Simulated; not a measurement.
Input:

Input:
```yaml
crystal:
  periodic: [false, false, false]
  atoms:
    - {symbol: Ga, position_ang: [-0.01131503, -0.49170083, 0.00681659]}
    - {symbol: O, position_ang: [-0.01823423, -2.12353339, 0.01155834]}
    - {symbol: O, position_ang: [0.66592942, 1.27990882, -0.03007408]}
    - {symbol: O, position_ang: [-0.68195320, 1.28357837, 0.03211548]}
basis:
  gaussian:
    orbitals: def2-TZVP
hamiltonian:
  xc: b3lyp
  dispersion: d3bj
magnetization: {spin_polarized: true, initial_magnetization: 1}
relax: {f_tol: 0.002, max_steps: 150}
```

Q: Which total energy does the run end on?

A: -2150.52106 Eh (B3LYP-D3(BJ)/def2-TZVP). The basis has 141 functions.
